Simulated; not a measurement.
Reactions of BFH7NSi2 (`N[SiH]([SiH3])BF`).

Calculated with an electronic-structure code (gas phase, PBE0-D4/def2-TZVP geometries, no zero-point term in ΔE). CBS: MP2 limit from def2 TZ/QZ plus the TZ coupled-cluster correction, frozen cores. This one scheme is used for every species. Functionals use def2-TZVPP. For Br, Se outer-core shells are correlated without core-valence functions, which leaves a few kJ/mol of doubt a bond. Scalar relativity is left out up to krypton. Each species was taken in one conformer, which may not be the lowest.

| reaction | HF/CBS(def2) (kJ/mol) | PBE-D4 (kJ/mol) | ωB97X-V (kJ/mol) |
| --- | --- | --- | --- |
| `N[SiH]([SiH3])BF` + `[AlH2][SiH3]` → `F[BH][AlH2]` + `N[SiH]([SiH3])[SiH3]` | 19 | 22 | 19 |
| `N[SiH]([SiH3])BF` + `NBS` → `[SiH3]NBS` + `N[SiH2]BF` | -61 | -15 | -37 |
| `N[SiH]([SiH3])BF` + H₂S → `FBS` + `N[SiH2][SiH3]` | -112 | -102 | -105 |
| `N[SiH]([SiH3])BF` + `FBS` → `FBBF` + `N[SiH]([SiH3])S` | 15 | 37 | 26 |
| `N[SiH]([SiH3])BF` + `C[SiH](N)S` → `N[SiH]([SiH3])S` + `C[SiH](N)BF` | 9 | 13 | 11 |
| `N[SiH]([SiH3])BF` + `FCO[SiH3]` → `FBOCF` + `N[SiH]([SiH3])[SiH3]` | -80 | -97 | -87 |
| `N[SiH]([SiH3])BF` + `[SeH][SiH2]Br` → `FB[SiH2][SiH3]` + `N[SiH]([SeH])Br` | -29 | -32 | -32 |
| `N[SiH]([SiH3])BF` + `N[CH2][ZnH]` → `N[CH]([SiH3])[ZnH]` + `N[SiH2]BF` | 7 | 19 | 12 |
| `N[SiH]([SiH3])BF` + `[AlH3]` → `N[SiH]([AlH2])[SiH3]` + `BF` | -20 | -25 | -19 |
| `N[SiH]([SiH3])BF` + `FB(F)[SiH3]` → `N[SiH]([SiH3])[SiH3]` + `FBB(F)F` | -19 | -14 | -16 |

Question: Give the CCSD(T)/CBS values in the same order. (An estimate is asked.)

Answer: The calculation gave: 19, -40, -106, 25, 11, -88, -33, 9, -24, -17 kJ/mol.

Largest T1 diagnostic: 0.015, for `FB[SiH2][SiH3]`.

Wall times of runs on species here (3 to 13 atoms): PBE-D4/def2-TZVPP single point (26 runs), 0.2 to 6 s each; wB97X-V/def2-TZVPP single point (26 runs), 0.45 to 15 s each; PBE0-D4/def2-TZVP relaxation (26 runs), 0.6 to 64 s each; PBE0-D4/def2-TZVP vibrational analysis (20 runs), 2.1 s to 2.9 min each. They ran on 2 to 4 threads of various AMD EPYC, Arm Neoverse and Intel Xeon processors (where recorded). Some hosts were shared, and the program was a development build.
